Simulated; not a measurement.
CH₃Mg, charge +1, singlet, geometry from GFN2-xTB (such geometries of metal compounds can be far from the true shape), with bond 3-2 (C–H) at 3.0 times its length. The run ended on a closed-shell state (S² = 0); with the bond this stretched, a broken-symmetry singlet can lie lower.

Here is a job for the program.
Input:
```yaml
crystal:
  periodic: [false, false, false]
  atoms:
    - {symbol: Mg, position_ang: [-0.66340694, -0.39668681, -0.52537335]}
    - {symbol: C, position_ang: [0.81021333, 0.48447027, 0.64163406]}
    - {symbol: H, position_ang: [2.31307959, -1.96096863, 2.26688550]}
    - {symbol: H, position_ang: [0.29824984, 1.18120060, 1.32087899]}
    - {symbol: H, position_ang: [1.49018477, 1.00289557, -0.04958766]}
basis:
  gaussian:
    orbitals: 6-31G*
hamiltonian:
  xc: b3lyp
total_charge: 1
```

Task: Give the total energy of this closed-shell state at the level B3LYP/6-31G* run with an electronic-structure code.

Result: -239.4756 Eh

Task: Estimate the number of basis functions that 6-31G* with Cartesian d functions gives for this input.

Result: 40
